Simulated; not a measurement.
Correlation energies from several functionals, in hartree. Species: Zn15+ [Ne] 3s2 3p3; La3+ [Xe]; Mn [Ar] 3d5 4s2; Sr2+ [Kr]; Cs+ [Xe]. All-electron calculation, non-relativistic Kohn-Sham, exchange-only LDA, spin-polarised, spherical densities, point nucleus. Program: a radial shooting solver on a logarithmic mesh with Libxc functionals. Every spin shell is full or empty, so the densities are truly spherical. Functionals are evaluated on that one density, not self-consistently.

functional     Zn15+     La3+       Mn     Sr2+      Cs+
PW92         -1.5052  -5.3497  -2.0491  -3.3777  -5.2382
PZ           -1.4978  -5.3505  -2.0383  -3.3758  -5.2389
Chachiyo     -1.4804  -5.2831  -2.0089  -3.3305  -5.1710
PBE         -0.62174  -2.9990  -1.0388  -1.8133  -2.9456
P86         -0.77787  -3.4029  -1.1882  -2.0628  -3.3409
OP (B88)    -0.67629  -2.7415  -1.0345  -1.7379  -2.6939
TPSS        -0.62860  -3.0007  -1.0431  -1.8167  -2.9474
revTPSS     -0.63881  -3.0336  -1.0650  -1.8421  -2.9820

Cost: 5 timed runs behind this took 0.18 to 0.33 s of wall time each (median 0.27 s), on one thread (processor not recorded).
